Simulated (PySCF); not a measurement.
A geometry optimisation, step by step.

Species: C₄H₅BF₂.
Atom-mapped SMILES: `[CH2:1]=[CH:2]/[CH:3]=[CH:4]/[B:5]([F:6])[F:7]` (hydrogens: H8, H9 on C1; H10 on C2; H11 on C3; H12 on C4)

Method: PySCF 2.14.0, PBE0-D3(BJ)/def2-SVP geometry optimisation, gas phase; density fitting, grid level 1; the optimiser is geomeTRIC in internal coordinates, started from a GFN2-xTB structure. 7 of its 9 geometries are shown. The frame can shift and turn from step to step; on so coarse a grid that alone can change the energy by a few meV, and forces under 0.02 eV/Å are noise.

Step 0: E = -10323.2897 eV, largest atomic force 0.627 eV/Å
```
atom  x, y, z in Å  |  force x, y, z in eV/Å
C1     -2.347   -0.573    0.551   -0.101  -0.002   0.000
C2     -1.391    0.096   -0.091    0.244  -0.033   0.029
C3      0.014   -0.135    0.125    0.098   0.176  -0.161
C4      0.998    0.531   -0.508    0.395  -0.098   0.086
B5      2.494    0.266   -0.264    0.300  -0.107   0.098
F6      3.456    0.911   -0.901   -0.110   0.225  -0.215
F7      2.937   -0.630    0.604   -0.276  -0.166   0.174
H8     -3.392   -0.385    0.375   -0.584   0.136  -0.128
H9     -2.110   -1.332    1.278    0.183  -0.435   0.412
H10    -1.648    0.856   -0.817   -0.170   0.347  -0.332
H11     0.273   -0.897    0.849    0.144  -0.379   0.360
H12     0.718    1.290   -1.229   -0.125   0.334  -0.324
```

Step 1: E = -10323.3225 eV, largest atomic force 0.165 eV/Å
```
atom  x, y, z in Å  |  force x, y, z in eV/Å
C1     -2.269   -0.659    0.342   -0.052  -0.056   0.045
C2     -1.311    0.035   -0.289   -0.032   0.085  -0.084
C3      0.104   -0.140   -0.036    0.037  -0.065   0.061
C4      1.093    0.563   -0.631   -0.047   0.046  -0.027
B5      2.566    0.355   -0.232   -0.123   0.082   0.072
F6      3.549    1.047   -0.783    0.049  -0.089   0.009
F7      2.891   -0.507    0.722    0.137  -0.036  -0.074
H8     -3.330   -0.488    0.141    0.030  -0.012  -0.006
H9     -2.018   -1.423    1.086   -0.009   0.036  -0.015
H10    -1.589    0.795   -1.031    0.001  -0.028   0.026
H11     0.372   -0.902    0.710   -0.012   0.059  -0.018
H12     0.823    1.320   -1.377    0.022  -0.022   0.010
```

Step 3: E = -10323.3300 eV, largest atomic force 0.068 eV/Å
```
atom  x, y, z in Å  |  force x, y, z in eV/Å
C1     -2.276   -0.657    0.338    0.038  -0.003  -0.003
C2     -1.314    0.048   -0.277   -0.020   0.015   0.008
C3      0.100   -0.106    0.003   -0.051  -0.003  -0.032
C4      1.090    0.589   -0.600    0.025  -0.023   0.059
B5      2.568    0.336   -0.245   -0.010   0.007  -0.016
F6      3.555    0.992   -0.832    0.021   0.004  -0.011
F7      2.920   -0.561    0.665   -0.013   0.009  -0.010
H8     -3.333   -0.517    0.100   -0.003   0.009   0.000
H9     -2.030   -1.402    1.102    0.002  -0.005   0.009
H10    -1.589    0.787   -1.039   -0.001   0.014  -0.005
H11     0.366   -0.855    0.760    0.005  -0.003   0.005
H12     0.825    1.341   -1.352    0.006  -0.020  -0.005
```

Step 4: E = -10323.3302 eV, largest atomic force 0.054 eV/Å
```
atom  x, y, z in Å  |  force x, y, z in eV/Å
C1     -2.273   -0.654    0.342   -0.029   0.014  -0.017
C2     -1.319    0.058   -0.276    0.026  -0.020   0.023
C3      0.095   -0.105    0.000    0.023   0.002  -0.015
C4      1.091    0.582   -0.600   -0.012  -0.010  -0.024
B5      2.570    0.329   -0.250   -0.002   0.029   0.045
F6      3.556    0.983   -0.840    0.002  -0.011  -0.022
F7      2.922   -0.556    0.671   -0.002  -0.025  -0.016
H8     -3.332   -0.512    0.112   -0.006  -0.002   0.007
H9     -2.020   -1.403    1.098    0.001   0.007   0.001
H10    -1.595    0.802   -1.033    0.000   0.003   0.008
H11     0.356   -0.857    0.757   -0.002   0.004   0.010
H12     0.830    1.329   -1.359    0.002   0.008  -0.001
```

Step 5: E = -10323.3305 eV, largest atomic force 0.030 eV/Å
```
atom  x, y, z in Å  |  force x, y, z in eV/Å
C1     -2.277   -0.647    0.344    0.001  -0.004   0.010
C2     -1.317    0.060   -0.270    0.001   0.008  -0.018
C3      0.097   -0.106    0.003    0.009  -0.012   0.016
C4      1.092    0.580   -0.600   -0.018   0.001  -0.024
B5      2.571    0.325   -0.254    0.011  -0.007   0.007
F6      3.557    0.973   -0.853   -0.005  -0.005   0.000
F7      2.925   -0.563    0.663    0.001  -0.008  -0.003
H8     -3.335   -0.502    0.114    0.003   0.006   0.000
H9     -2.029   -1.399    1.101   -0.001   0.003   0.002
H10    -1.591    0.806   -1.026    0.000   0.004   0.003
H11     0.358   -0.856    0.762    0.000   0.004   0.004
H12     0.831    1.325   -1.360   -0.002   0.010   0.002
```

Step 7: E = -10323.3306 eV, largest atomic force 0.025 eV/Å
```
atom  x, y, z in Å  |  force x, y, z in eV/Å
C1     -2.279   -0.626    0.358    0.008   0.004   0.007
C2     -1.318    0.074   -0.263   -0.001   0.017  -0.013
C3      0.096   -0.101    0.003   -0.005  -0.004   0.024
C4      1.095    0.574   -0.609    0.002  -0.002  -0.005
B5      2.571    0.298   -0.268    0.009  -0.001  -0.020
F6      3.564    0.932   -0.870   -0.011  -0.003   0.009
F7      2.916   -0.599    0.644    0.001  -0.003   0.010
H8     -3.337   -0.474    0.133    0.001   0.004   0.000
H9     -2.031   -1.377    1.115   -0.001   0.001  -0.003
H10    -1.591    0.821   -1.018   -0.001   0.000  -0.003
H11     0.356   -0.847    0.765    0.000  -0.009  -0.008
H12     0.839    1.321   -1.368   -0.002  -0.004   0.001
```

Step 8: E = -10323.3307 eV, largest atomic force under 0.02 eV/Å
```
atom  x, y, z in Å  |  force x, y, z in eV/Å
C1     -2.280   -0.623    0.358    0.005   0.003   0.007
C2     -1.318    0.075   -0.263   -0.003   0.008  -0.004
C3      0.096   -0.103    0.004   -0.001   0.004   0.013
C4      1.095    0.571   -0.608    0.003  -0.003  -0.006
B5      2.572    0.296   -0.269    0.001  -0.004  -0.007
F6      3.563    0.932   -0.872   -0.003  -0.003   0.005
F7      2.920   -0.599    0.644   -0.001  -0.001   0.003
H8     -3.338   -0.469    0.132    0.001   0.005  -0.001
H9     -2.034   -1.375    1.114   -0.002   0.000  -0.001
H10    -1.589    0.823   -1.017    0.000   0.001  -0.002
H11     0.354   -0.850    0.766   -0.001  -0.008  -0.006
H12     0.838    1.318   -1.367    0.000  -0.001  -0.001
```

Task: Summarise the path.

Result: The energy falls by 0.95 kcal/mol from step 0 to step 8; nine tenths of that is first reached at step 2. It never rises by more than 0.2 meV. The largest force goes from 0.627 to under 0.02 eV/Å. Among the bonds C1–H9 changes most (a near tie, within 0.001 Å, with another), from 1.078 to 1.095 Å; the atoms move by 0.041 Å rms after alignment.

Task: Follow the three bonds and two angles with the largest change from start to end.

Result: 
```tsv
step	E above end (kcal/mol)	largest force (eV/Å)	C1–H9 (Å)	C1–H8 (Å)	C3–H11 (Å)	F6–B5–F7 (°)	C3–C4–B5 (°)
0	0.95	0.627	1.078	1.076	1.083	113.7	123.4
1	0.19	0.165	1.096	1.093	1.099	117.2	121.0
2	0.06	0.225	1.095	1.092	1.098	116.3	122.2
3	0.02	0.068	1.094	1.092	1.097	116.3	121.0
4	0.01	0.054	1.095	1.092	1.098	116.2	121.5
5	0.00	0.030	1.095	1.093	1.098	116.3	121.6
6	0.01	0.048	1.095	1.093	1.098	116.3	121.2
7	0.00	0.025	1.095	1.092	1.098	116.3	121.3
8	0.00	under 0.02	1.095	1.092	1.098	116.3	121.4
```

The cost below is that of the whole optimisation. On one thread, Arm Neoverse N1 (aarch64), no GPU, shared host with 64 logical CPUs at a one-minute load of 58, this took 59 s and 0.52 GiB of memory at its peak.
